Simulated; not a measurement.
Consider the ligand exchange at the Al–O bond: `CC[O][Al]([F])[F]` + HBr → `[F][Al]([F])[Br]` + ethanol.

Isolated molecules relaxed with PBE0-D4/def2-TZVP; ΔE leaves out vibrations. CCSD(T)/CBS is the MP2 limit (def2-TZVPP, def2-QZVPP) plus CCSD(T) − MP2 in def2-TZVPP, frozen cores. Functionals use def2-TZVPP. For Br outer-core shells are correlated without core-valence functions, which leaves a few kJ/mol of doubt a bond. Scalar relativity is left out up to krypton. One conformer a species, not always the lowest.

`CC[O][Al]([F])[F]`:

```xyz
11

C    -0.349    0.822   -1.079
C     0.565   -0.355   -0.825
O     0.244   -1.042    0.359
Al   -0.143   -0.676    1.933
F    -0.553   -1.882    2.957
F    -0.121    0.853    2.526
H    -0.083    1.319   -2.016
H    -0.273    1.558   -0.274
H    -1.389    0.493   -1.154
H     1.608   -0.018   -0.780
H     0.494   -1.071   -1.650
```

HBr:

```xyz
2

Br   -0.370    0.603    0.056
H     0.370   -0.603   -0.056
```

`[F][Al]([F])[Br]`:

Z-matrix (Å, degrees):
```
Al
F 1 1.631
Br 1 2.216 2 120.6
F 1 1.631 2 118.9 3 -180.0
```

`CCO`:

Cartesian coordinates in Å:
```
C -0.801 -0.413 -0.150
C 0.401 0.505 -0.196
O 1.160 0.478 0.996
H -1.390 -0.328 -1.067
H -1.442 -0.164 0.699
H -0.494 -1.459 -0.050
H 0.081 1.543 -0.313
H 1.030 0.262 -1.064
H 1.454 -0.425 1.144
```

Is it downhill or uphill in electronic energy at CCSD(T)/CBS, and by how much? (Best estimate.)

Computed: Downhill: ΔE = -24.3 kJ/mol.

What do these levels give: B97M-V, PBE-QIDH, BLYP, CAM-B3LYP, SCS-MP2/def2-TZVPP, MP2/CBS(def2)? (An estimate is asked.)

The program gave: B97M-V -22.1, PBE-QIDH -27.9, BLYP -18.7, CAM-B3LYP -16.7, SCS-MP2/def2-TZVPP -19.2, MP2/CBS(def2) -26.1 kJ/mol.

What do rigid-rotor, harmonic-oscillator terms from PBE0-D4/def2-TZVP frequencies (298.15 K, 1 bar) make of the CCSD(T)/CBS value? (Best estimate.)

The calculation gave: ΔZPE = +11.6 kJ/mol, ΔH = -15.6 kJ/mol, ΔS = 3 J/(mol·K), ΔG = -16.3 kJ/mol. Modes under 50 cm⁻¹ make the entropy rough.

Largest T1 diagnostic among the species: 0.012.

In def2-TZVPP, CCSD(T) changes the Hartree–Fock value by +7.6 kJ/mol (the triples alone add +0.0 kJ/mol) and MP2 changes it by +5.7 kJ/mol. The D4 term adds +3.9 kJ/mol with B3LYP and +2.4 kJ/mol with PBE0; it sums over pairs of atoms, weighted by their polarisabilities, and B3LYP, whose exchange is more repulsive, gets the larger term. From BLYP to BHLYP (50 % exact exchange), in def2-TZVPP and without D4, ΔE moves by −3.1 kJ/mol.

B3LYP here is the variant with VWN-RPA as its local correlation; programs differ in this.

Wall times of runs on species here (2 to 11 atoms): PBE0-D4/def2-TZVPP single point (4 runs), 0.5 to 2.5 s each on 2 to 4 threads; B97M-V/def2-TZVPP single point (4 runs), 1.4 to 8.5 s each on 2 to 4 threads; CCSD(T)/def2-QZVPP single point, 6.5 s on 2 threads; MP2/def2-QZVPP single point (3 runs), 8.5 to 19 s each on 2 to 4 threads; CCSD(T)/def2-TZVPP single point (4 runs), 0.89 s to 3.5 min each on 2 to 4 threads; PBE0-D4/def2-TZVP vibrational analysis (4 runs), 3.5 s to 2.4 min each on 2 to 4 threads. They ran on AMD EPYC 7R13 or Arm Neoverse V2 (where recorded). Some hosts were shared, so the times are rough. The program was a development build.
